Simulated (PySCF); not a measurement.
# Spinor energies of Fm⁷⁸⁺ (fermium, charge +78)

Start: [Ar] 3d4; 3d3/2 filled at m_j = -3/2, -1/2, +1/2, +3/2. Calculated with PySCF 2.14 in an even-tempered Gaussian basis (15 s from 31 bohr⁻², ratio 2.8; 13 p from 41 bohr⁻², ratio 2.8; 8 d from 41 bohr⁻², ratio 2.8; 3 f from 130 bohr⁻², ratio 3): generalised Hartree-Fock with the X2C-1e Hamiltonian and a Gaussian nucleus; one run each with spin-orbit coupling (SO) switched off, then screened by Boettger's factors.

```tsv
spinor shell	electrons	ε, spin-free (eV)	ε, screened SO (eV)	weight of nominal j (screened SO)	rms radius, screened SO (bohr)
1s1/2	2	-149487.2	-149334.9	1.000	0.0133
2s1/2	2	-34196.4	-34139.0	1.000	0.0540
2p1/2	2	-28835.9	-33271.5	1.000	0.0448
3s1/2	2	-13039.5	-13021.0	1.000	0.134
3p1/2	2	-11509.2	-12684.8	1.000	0.126
3p3/2	4	-11509.2	-11096.0	1.000	0.146
3d3/2	4	-10516.6	-10674.9	1.000	0.123
```

Question: Where does 2p3/2 lie, and what is the 2p spin-orbit splitting (screened SO)?

Answer: At -27340.4 eV, 5931.1 eV above 2p1/2.

```csv
quantity,spin-free,screened SO
E (hartree),-27516.76966,-27689.05585
M_J,0,0
⟨J²⟩,4.000,0.000
⟨L²⟩,6.000,2.643
⟨S²⟩,6.000,2.643
```

Breit and QED terms are absent; they matter most for the inner s and p1/2 levels.

Densities and radii are taken from the X2C orbitals without a picture-change correction, which distorts them close to the nucleus.

Without spin-orbit coupling the j labels of p, d and f shells carry no meaning; the spin-free column gives the mean over the occupied spinors of each nl shell, and its ⟨J²⟩ belongs to a mixture of degenerate components.

Cost: of two timed runs behind this, the shorter needed 5 s of wall time and the longer 9.1 s, on one thread of Intel Xeon Platinum 8488C. The hosts were shared with other jobs. Work shared with other runs, such as the integrals, isn't counted.
